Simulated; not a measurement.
Task: Coulomb parameter of the 3d shell of neutral iron in the model configuration [Ar] 3d4.5 4s2 4p1.5, as a second difference U = [E(n + 0.5) + E(n - 0.5) - 2 E(n)] / (0.5)^2 with all orbitals relaxed. "Bare": the charge of the atom changes with n. "Screened": the 4p shell takes up the change at fixed total charge, which measures U(3d,3d) + U(4p,4p) - 2 U(3d,4p). Method: scalar-relativistic Kohn-Sham, PBEsol, spin-unpolarised, spherical densities, finite nucleus; Fermi nuclear charge, rms radius 3.7377 fm; computed with a radial shooting solver on a logarithmic mesh with Libxc functionals. Estimate both.

Result: U(bare) = 13.981 eV, U(screened by 4p) = 6.147 eV, against the Slater integral F0(3d,3d) = 25.292 eV with frozen orbitals. The step up makes a negative ion, whose loosely bound charge lowers the bare value.

Cost: 5 timed runs behind this took 0.07 to 0.08 s of wall time each (median 0.07 s), on one thread (processor not recorded).
